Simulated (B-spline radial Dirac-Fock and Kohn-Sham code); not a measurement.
## X-ray scattering factor of Md⁵⁹⁺

System: Md⁵⁹⁺, configuration [Kr] 4d6.

The computed values come from a radial finite-basis atomic code: relativistic Hartree-Fock (Dirac-Fock) wave functions, averaged over the configuration. f₀ is the Fourier transform of the spherical electron density, S the Waller-Hartree incoherent function, and s = sin θ/λ. The electron scattering factor follows from the Mott-Bethe formula f_e = 0.023934 Å⁻¹·(Z − f₀)/s².

| s (Å⁻¹) | f₀ | S | f_e (Å) |
| --- | --- | --- | --- |
| 0 | 42.000 | 0.000 | – |
| 0.05 | 41.972 | 0.024 | 565.109 |
| 0.1 | 41.889 | 0.096 | 141.476 |
| 0.15 | 41.751 | 0.216 | 63.025 |
| 0.2 | 41.559 | 0.381 | 35.567 |
| 0.25 | 41.314 | 0.591 | 22.857 |
| 0.3 | 41.017 | 0.844 | 15.951 |
| 0.35 | 40.672 | 1.135 | 11.787 |
| 0.4 | 40.279 | 1.464 | 9.083 |
| 0.45 | 39.842 | 1.827 | 7.228 |
| 0.5 | 39.363 | 2.220 | 5.901 |
| 0.6 | 38.289 | 3.085 | 4.169 |
| 0.7 | 37.085 | 4.031 | 3.122 |
| 0.8 | 35.776 | 5.033 | 2.439 |
| 0.9 | 34.390 | 6.066 | 1.968 |
| 1 | 32.954 | 7.110 | 1.629 |
| 1.1 | 31.495 | 8.149 | 1.375 |
| 1.2 | 30.036 | 9.172 | 1.179 |
| 1.4 | 27.205 | 11.141 | 0.901 |
| 1.6 | 24.592 | 12.989 | 0.714 |
| 1.8 | 22.278 | 14.716 | 0.582 |
| 2 | 20.291 | 16.330 | 0.483 |
| 2.5 | 16.606 | 19.879 | 0.323 |
| 3 | 14.141 | 22.736 | 0.231 |
| 3.5 | 12.207 | 25.011 | 0.173 |
| 4 | 10.490 | 26.889 | 0.135 |
| 5 | 7.693 | 29.931 | 0.089 |
| 6 | 5.976 | 32.300 | 0.063 |

f₀ starts at the number of electrons, 42, and has fallen to half at s ≈ 1.93 Å⁻¹. The sum of ⟨r²⟩ over the electrons is 1.510 bohr². For an ion f_e diverges as s goes to zero, because of the net charge.
